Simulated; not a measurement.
Species: Lu (charge 0, doublet).

Wanted: ionisation energy (to the singlet state of charge +1; each state is the SCF solution reached for its spin; for the doublet the Hartree-Fock reference is unstable and T1 is 0.025), in eV. Cores are frozen in the correlated levels unless marked. Open shells are spin-unrestricted. No spin-orbit coupling. Frozen are the shells of the preceding noble gas and the d and f shells that filled before the atom's block. Past Kr the def2 sets carry scalar-relativistic core potentials. 

```json
[
 {"level": "SVWN5/def2-TZVP", "program": "unnamed code", "ionisation energy (eV)": "5.75"},
 {"level": "PBE/def2-TZVP", "program": "unnamed code", "ionisation energy (eV)": "5.64"},
 {"level": "r2SCAN/def2-TZVP", "program": "unnamed code", "ionisation energy (eV)": "5.87"},
 {"level": "B3LYP/def2-TZVP", "program": "unnamed code", "ionisation energy (eV)": "5.55"},
 {"level": "PBE0/def2-TZVP", "program": "unnamed code", "ionisation energy (eV)": "5.53"},
 {"level": "BHLYP/def2-TZVP", "program": "unnamed code", "ionisation energy (eV)": "5.27"},
 {"level": "CAM-B3LYP/def2-TZVP", "program": "unnamed code", "ionisation energy (eV)": "5.39"},
 {"level": "wB97M-V/def2-TZVP", "program": "unnamed code", "ionisation energy (eV)": "5.26"},
 {"level": "wB97X-V/def2-TZVP", "program": "unnamed code", "ionisation energy (eV)": "5.20"},
 {"level": "B2PLYP/def2-TZVP", "program": "unnamed code", "ionisation energy (eV)": "5.17"}
]
```

The program is a code for electronic structure.
